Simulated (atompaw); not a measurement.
# Scattering properties, PAW (atompaw) potential for vanadium (V)

V (Z = 23), PAW, made with atompaw 4.2.0.5 (PBE, non-relativistic). Core [Ne], reference 3s2 3p6 3d3 4s2 4p0. Waves: 3s (bound): rc 1.05 bohr; 4s (bound): rc 1.95 bohr; 3p (bound): rc 1.70 bohr; 4p (bound, empty): rc 2.55 bohr; 3d (bound): rc 2.55 bohr; 3d channel at 3 Ry: rc 2.55 bohr. Local part: bessel scheme, radius 2.55 bohr. Core correction: smooth core density matched at 1.70 bohr. Augmentation charge: sinc compensation charge, radius 2.35 bohr; PAW radius 2.55 bohr; waves and projectors: custom rrkj gramschmidtortho.

The phase is arctan(r·u′/u) with u = r·R(r), unwrapped; energies in Ry, scanned from -7 to 5 Ry. A pole is an energy at which the radial function vanishes at the test radius. The pseudo phase is shifted by a multiple of π to meet the all-electron one at the reference energy, and phase errors are pseudo minus all-electron; the curves can meet again beyond the range given. Levels narrower than the energy grid can be missing from the lists of poles.

```tsv
channel	radius (bohr)	reference energy (Ry)	poles, all-electron	poles, pseudo	unbroken range about the reference energy with phases within 0.05 rad	phase error 1 Ry above the reference energy (rad)
s	2.56	-0.34	-5.05, 2.32	-5.05, 2.40	below 4.6	+0.004
p	2.56	-0.11	-3.17, 3.24	-3.17, 3.32	the whole range	+0.002
d	2.56	-0.39	-0.15, 4.68	-0.12	-0.5 to 0.2	+0.076
```

Phases in the s channel:

```json
{"E (Ry)": "-7.00", "all-electron": "1.409", "pseudo": "1.410"}
{"E (Ry)": "-6.76", "all-electron": "1.406", "pseudo": "1.406"}
{"E (Ry)": "-6.52", "all-electron": "1.402", "pseudo": "1.402"}
{"E (Ry)": "-6.28", "all-electron": "1.397", "pseudo": "1.397"}
{"E (Ry)": "-6.04", "all-electron": "1.392", "pseudo": "1.392"}
{"E (Ry)": "-5.80", "all-electron": "1.385", "pseudo": "1.385"}
{"E (Ry)": "-5.56", "all-electron": "1.375", "pseudo": "1.375"}
{"E (Ry)": "-5.32", "all-electron": "1.353", "pseudo": "1.353"}
{"E (Ry)": "-5.08", "all-electron": "-1.434", "pseudo": "-1.435"}
{"E (Ry)": "-4.84", "all-electron": "-1.738", "pseudo": "-1.738"}
{"E (Ry)": "-4.60", "all-electron": "-1.758", "pseudo": "-1.758"}
{"E (Ry)": "-4.36", "all-electron": "-1.769", "pseudo": "-1.769"}
{"E (Ry)": "-4.12", "all-electron": "-1.779", "pseudo": "-1.779"}
{"E (Ry)": "-3.88", "all-electron": "-1.789", "pseudo": "-1.789"}
{"E (Ry)": "-3.64", "all-electron": "-1.799", "pseudo": "-1.799"}
{"E (Ry)": "-3.40", "all-electron": "-1.811", "pseudo": "-1.810"}
{"E (Ry)": "-3.16", "all-electron": "-1.823", "pseudo": "-1.823"}
{"E (Ry)": "-2.92", "all-electron": "-1.837", "pseudo": "-1.837"}
{"E (Ry)": "-2.68", "all-electron": "-1.854", "pseudo": "-1.853"}
{"E (Ry)": "-2.44", "all-electron": "-1.873", "pseudo": "-1.873"}
{"E (Ry)": "-2.20", "all-electron": "-1.897", "pseudo": "-1.896"}
{"E (Ry)": "-1.96", "all-electron": "-1.926", "pseudo": "-1.925"}
{"E (Ry)": "-1.72", "all-electron": "-1.962", "pseudo": "-1.962"}
{"E (Ry)": "-1.48", "all-electron": "-2.010", "pseudo": "-2.009"}
{"E (Ry)": "-1.24", "all-electron": "-2.076", "pseudo": "-2.075"}
{"E (Ry)": "-1.00", "all-electron": "-2.170", "pseudo": "-2.170"}
{"E (Ry)": "-0.76", "all-electron": "-2.316", "pseudo": "-2.316"}
{"E (Ry)": "-0.52", "all-electron": "-2.558", "pseudo": "-2.558"}
{"E (Ry)": "-0.28", "all-electron": "-2.961", "pseudo": "-2.961"}
{"E (Ry)": "-0.04", "all-electron": "-3.490", "pseudo": "-3.490"}
{"E (Ry)": "0.20", "all-electron": "-3.929", "pseudo": "-3.926"}
{"E (Ry)": "0.44", "all-electron": "-4.198", "pseudo": "-4.195"}
{"E (Ry)": "0.68", "all-electron": "-4.360", "pseudo": "-4.356"}
{"E (Ry)": "0.92", "all-electron": "-4.464", "pseudo": "-4.460"}
{"E (Ry)": "1.16", "all-electron": "-4.536", "pseudo": "-4.531"}
{"E (Ry)": "1.40", "all-electron": "-4.589", "pseudo": "-4.584"}
{"E (Ry)": "1.64", "all-electron": "-4.630", "pseudo": "-4.625"}
{"E (Ry)": "1.88", "all-electron": "-4.664", "pseudo": "-4.657"}
{"E (Ry)": "2.12", "all-electron": "-4.692", "pseudo": "-4.685"}
{"E (Ry)": "2.36", "all-electron": "-4.717", "pseudo": "-4.708"}
{"E (Ry)": "2.60", "all-electron": "-4.739", "pseudo": "-4.729"}
{"E (Ry)": "2.84", "all-electron": "-4.760", "pseudo": "-4.749"}
{"E (Ry)": "3.08", "all-electron": "-4.780", "pseudo": "-4.767"}
{"E (Ry)": "3.32", "all-electron": "-4.800", "pseudo": "-4.785"}
{"E (Ry)": "3.56", "all-electron": "-4.820", "pseudo": "-4.802"}
{"E (Ry)": "3.80", "all-electron": "-4.842", "pseudo": "-4.820"}
{"E (Ry)": "4.04", "all-electron": "-4.865", "pseudo": "-4.838"}
{"E (Ry)": "4.28", "all-electron": "-4.891", "pseudo": "-4.858"}
{"E (Ry)": "4.52", "all-electron": "-4.922", "pseudo": "-4.879"}
{"E (Ry)": "4.76", "all-electron": "-4.959", "pseudo": "-4.903"}
{"E (Ry)": "5.00", "all-electron": "-5.006", "pseudo": "-4.931"}
```

Time and hardware: the atompaw run behind this took 0.56 s (wall time) on one thread (processor not recorded).
